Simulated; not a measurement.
Rf III, 102 electrons, occupied as [Rn] 5f14 7s2 (the NIST ground configuration).

Method: Dirac Kohn-Sham, BLYP, spin-unpolarised, spherical densities, finite nucleus; Fermi nuclear charge, rms radius 5.95 fm (estimated from 0.836 A^(1/3) + 0.57 fm); computed with a radial shooting solver on a logarithmic mesh with Libxc functionals.

Energy parts (eV):
total: -1053456.75
kinetic: 1397542.10
electron-nucleus: -2817641.09
Hartree: 383151.34
exchange-correlation: -16509.09

Orbitals (lengths in bohr, moments of r in powers of bohr; r(90%) holds 90 % of the orbital's charge):
1s1/2: occ. 2; eigenvalue (eV) -157151.0; r(90%) 0.0212; <r^4> 9.893e-08
2s1/2: occ. 2; eigenvalue (eV) -30846.15; r(90%) 0.0741; <r^4> 0.00001250
2p1/2: occ. 2; eigenvalue (eV) -29938.06; r(90%) 0.0632; <r^4> 6.791e-06
2p3/2: occ. 4; eigenvalue (eV) -22744.90; r(90%) 0.0792; <r^4> 0.00001646
3s1/2: occ. 2; eigenvalue (eV) -8092.923; r(90%) 0.180; <r^4> 0.0004451
3p1/2: occ. 2; eigenvalue (eV) -7661.741; r(90%) 0.172; <r^4> 0.0003663
3p3/2: occ. 4; eigenvalue (eV) -5952.346; r(90%) 0.202; <r^4> 0.0006946
3d3/2: occ. 4; eigenvalue (eV) -5275.384; r(90%) 0.179; <r^4> 0.0004254
3d5/2: occ. 6; eigenvalue (eV) -4957.830; r(90%) 0.187; <r^4> 0.0005050
4s1/2: occ. 2; eigenvalue (eV) -2217.725; r(90%) 0.374; <r^4> 0.008541
4p1/2: occ. 2; eigenvalue (eV) -2013.052; r(90%) 0.374; <r^4> 0.008392
4p3/2: occ. 4; eigenvalue (eV) -1540.935; r(90%) 0.429; <r^4> 0.01469
4d3/2: occ. 4; eigenvalue (eV) -1219.435; r(90%) 0.429; <r^4> 0.01439
4d5/2: occ. 6; eigenvalue (eV) -1137.752; r(90%) 0.444; <r^4> 0.01660
4f5/2: occ. 6; eigenvalue (eV) -714.1566; r(90%) 0.433; <r^4> 0.01470
4f7/2: occ. 8; eigenvalue (eV) -690.9472; r(90%) 0.440; <r^4> 0.01572
5s1/2: occ. 2; eigenvalue (eV) -538.8432; r(90%) 0.741; <r^4> 0.1336
5p1/2: occ. 2; eigenvalue (eV) -451.7840; r(90%) 0.765; <r^4> 0.1511
5p3/2: occ. 4; eigenvalue (eV) -325.1356; r(90%) 0.884; <r^4> 0.2687
5d3/2: occ. 4; eigenvalue (eV) -198.0052; r(90%) 0.976; <r^4> 0.3954
5d5/2: occ. 6; eigenvalue (eV) -179.5177; r(90%) 1.02; <r^4> 0.4659
5f5/2: occ. 6; eigenvalue (eV) -37.2554; r(90%) 1.45; <r^4> 2.062
5f7/2: occ. 8; eigenvalue (eV) -34.2591; r(90%) 1.50; <r^4> 2.387
6s1/2: occ. 2; eigenvalue (eV) -95.1069; r(90%) 1.62; <r^4> 3.047
6p1/2: occ. 2; eigenvalue (eV) -67.9068; r(90%) 1.80; <r^4> 4.631
6p3/2: occ. 4; eigenvalue (eV) -47.1486; r(90%) 2.19; <r^4> 10.04
6d3/2: occ. 0; eigenvalue (eV) -18.9730; r(90%) 3.28; <r^4> 49.38
6d5/2: occ. 0; eigenvalue (eV) -17.6412; r(90%) 3.48; <r^4> 61.69
7s1/2: occ. 2; eigenvalue (eV) -20.2720; r(90%) 4.05; <r^4> 116.1
7p1/2: occ. 0; eigenvalue (eV) -14.7455; r(90%) 4.80; <r^4> 226.8
7p3/2: occ. 0; eigenvalue (eV) -12.1615; r(90%) 5.57; <r^4> 414.7

The highest occupied level is 7s1/2 at -20.272 eV. Summed over all electrons, <r^2> = 61.48 bohr^2, which gives a Langevin (diamagnetic) susceptibility term of -48.7 x 10^-6 cm^3/mol. The electron density at the nucleus is 1.72e+07 e/bohr^3. The density falls to 0.001 e/bohr^3 at r = 4.26 bohr. For comparison, the ionisation energy in NIST's Atomic Spectra Database is 23.84 eV (theoretical). In exact Kohn-Sham theory the highest level is minus the ionisation energy, but local and semilocal functionals leave it too shallow, through self-interaction and a potential that decays too fast; potentials with the right tail come closer.

Timing: the run behind this took 0.21 s of wall time on one thread (processor not recorded).
